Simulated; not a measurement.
The numbers below are computed, except where a source is named.
All-electron atom: the praseodymium ion Pr3+ in [Xe] 4f2.

Code: a radial shooting solver on a logarithmic mesh with Libxc functionals. Model: scalar-relativistic Kohn-Sham, exchange-only B88, spin-polarised, spherical densities, point nucleus; open shells are filled with parallel spins first (spin-orbit coupling, left out, can overturn this in heavy ions).

Energy parts (eV):
part                  energy
total             -251264.05
kinetic            266966.05
electron-nucleus  -608090.77
Hartree             95646.90
exchange            -5786.24

Orbitals (lengths in bohr, moments of r in powers of bohr; r(max) is where P^2 peaks; r(90%) holds 90 % of the orbital's charge):
| orbital | occ. | eigenvalue (eV) | r(90%) | r(max) | <r^4> | <r^2> |
|---|---|---|---|---|---|---|
| 1s down | 1 | -41851.45 | 0.0435 | 0.01541 | 1.645e-06 | 0.0007894 |
| 1s up | 1 | -41851.45 | 0.0435 | 0.01541 | 1.645e-06 | 0.0007894 |
| 2s up | 1 | -6757.179 | 0.159 | 0.08725 | 0.0002697 | 0.01253 |
| 2s down | 1 | -6757.176 | 0.159 | 0.08725 | 0.0002697 | 0.01253 |
| 2p up | 3 | -6049.222 | 0.147 | 0.07027 | 0.0001980 | 0.01001 |
| 2p down | 3 | -6049.221 | 0.147 | 0.07027 | 0.0001980 | 0.01001 |
| 3s up | 1 | -1481.267 | 0.400 | 0.2491 | 0.01087 | 0.08479 |
| 3s down | 1 | -1480.681 | 0.400 | 0.2491 | 0.01086 | 0.08474 |
| 3p up | 3 | -1257.099 | 0.405 | 0.2439 | 0.01136 | 0.08482 |
| 3p down | 3 | -1256.516 | 0.405 | 0.2439 | 0.01134 | 0.08476 |
| 3d up | 5 | -942.2652 | 0.387 | 0.2005 | 0.009363 | 0.07221 |
| 3d down | 5 | -941.8127 | 0.387 | 0.2005 | 0.009342 | 0.07214 |
| 4s up | 1 | -318.2798 | 0.892 | 0.5785 | 0.2760 | 0.4357 |
| 4s down | 1 | -316.5853 | 0.892 | 0.5783 | 0.2757 | 0.4355 |
| 4p up | 3 | -244.9002 | 0.956 | 0.6038 | 0.3617 | 0.4919 |
| 4p down | 3 | -243.1891 | 0.956 | 0.6035 | 0.3615 | 0.4917 |
| 4d up | 5 | -139.9272 | 1.09 | 0.6341 | 0.5970 | 0.6062 |
| 4d down | 5 | -138.2014 | 1.09 | 0.6338 | 0.5985 | 0.6064 |
| 5s up | 1 | -64.8092 | 2.10 | 1.332 | 8.425 | 2.407 |
| 5s down | 1 | -63.7170 | 2.11 | 1.337 | 8.655 | 2.437 |
| 5p up | 3 | -46.1616 | 2.43 | 1.494 | 15.05 | 3.173 |
| 5p down | 3 | -45.3209 | 2.45 | 1.503 | 15.58 | 3.227 |
| 4f up | 2 | -29.1278 | 1.72 | 0.6768 | 4.253 | 1.311 |
| 4f down | 0 | -27.5737 | 1.76 | 0.6771 | 4.736 | 1.365 |
| 5d up | 0 | -23.1003 | 3.46 | 1.966 | 60.74 | 6.168 |
| 5d down | 0 | -22.6852 | 3.51 | 1.988 | 63.96 | 6.328 |
| 6s up | 0 | -20.5137 | 4.76 | 3.125 | 223.3 | 12.61 |
| 6s down | 0 | -20.3112 | 4.79 | 3.148 | 229.6 | 12.79 |

The highest occupied level is 4f up at -29.128 eV. Summed over all electrons, <r^2> = 38.04 bohr^2, which gives a Langevin (diamagnetic) susceptibility term of -30.1 x 10^-6 cm^3/mol.

Cost: the run behind this took 0.36 s of wall time on one thread (processor not recorded).
